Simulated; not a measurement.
Consider the formal exchange of groups at a C–B bond: `CBC(O)F` + `F[SiH2]F` → `OC(F)[SiH](F)F` + `BC`.

Computed with an electronic-structure code on PBE0-D4/def2-TZVP structures; ΔE is electronic, products minus reactants. CCSD(T)/CBS is the MP2 limit (def2-TZVPP, def2-QZVPP) plus CCSD(T) − MP2 in def2-TZVPP, frozen cores. This one scheme is used for every species. Functionals use def2-TZVPP. Each species was taken in one conformer, which may not be the lowest.

Problem. Is it downhill or uphill in electronic energy at CCSD(T)/CBS, and by how much? (Estimate.)

Solution. Computed: Uphill: ΔE = +4.3 kcal/mol.

Problem. What do these levels give: B2PLYP, PBE, MP2/def2-TZVPP, CCSD(T)/def2-TZVPP, HF/def2-QZVPP, MP2/def2-QZVPP? (Best estimate.)

Solution. The calculation gave: B2PLYP 4.4, PBE 4.5, MP2/def2-TZVPP 4.5, CCSD(T)/def2-TZVPP 4.4, HF/def2-QZVPP 4.0, MP2/def2-QZVPP 4.4 kcal/mol.

Largest T1 diagnostic among the species: 0.012.

Wall-clock times of runs on species here: CCSD(T)/def2-TZVPP single point (4 runs), 1.7 s to 4.2 min each. They ran on 2 to 4 threads of Arm Neoverse V1 or Arm Neoverse V2 (where recorded). Some shared hosts; development build.
